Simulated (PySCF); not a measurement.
A survey of ¹⁹F NMR shifts

PySCF 2.14 calculation with geometry: GFN2-xTB and shielding tensors at PBE0/pcSseg-1 (GIAO); in vacuum, fast rotation and ring inversion assumed for equivalent nuclei, non-relativistic Hamiltonian, one computed conformer.

Shieldings were converted by a linear fit to measured shifts: ¹⁹F: δ = 146.13 − 0.903σ +14.6 on sp3 carbon (rms 6.0 ppm, 223 shifts, 7.0 ppm with the 5 outliers that the fit left out vs CFCl3, solution or neat liquid). A few per cent of atoms miss by over 2 rms, more outside the fitted compound classes.

Question: Give the ¹⁹F shifts of `C=C1C[C@@H]([SiH2]Cl)[C@H]1F`.

Answer: 
```
                    compound                environment  δ (ppm)
C=C1C[C@@H]([SiH2]Cl)[C@H]1F  fluorine on an sp3 carbon   -171.2
```

Question: Match the shifts -52.9, -93.2, -124.2, -173.9 ppm to `C[C@]1(F)CSC(=S)S1`, `FC1(F)CCCCCCC1`, `F[C@H]1CCC[C@H](F)CCC1`, `O=C/C([SiH3])=C\C(F)(F)F`.

Answer: -52.9: O=C/C([SiH3])=C\C(F)(F)F (fluorine of a CF3 group); -93.2: FC1(F)CCCCCCC1 (fluorine of a CF2 group); -124.2: C[C@]1(F)CSC(=S)S1 (fluorine on an sp3 carbon); -173.9: F[C@H]1CCC[C@H](F)CCC1 (fluorine on an sp3 carbon).

Timing: 5 timed runs behind this (PBE0/pcSseg-1 NMR shielding; inputs of 13 to 24 atoms) needed 33 s to 2.8 min of wall time each (median 1.8 min), on one thread of various Arm Neoverse and Intel Xeon processors. The hosts were shared with other jobs, which can slow a run.
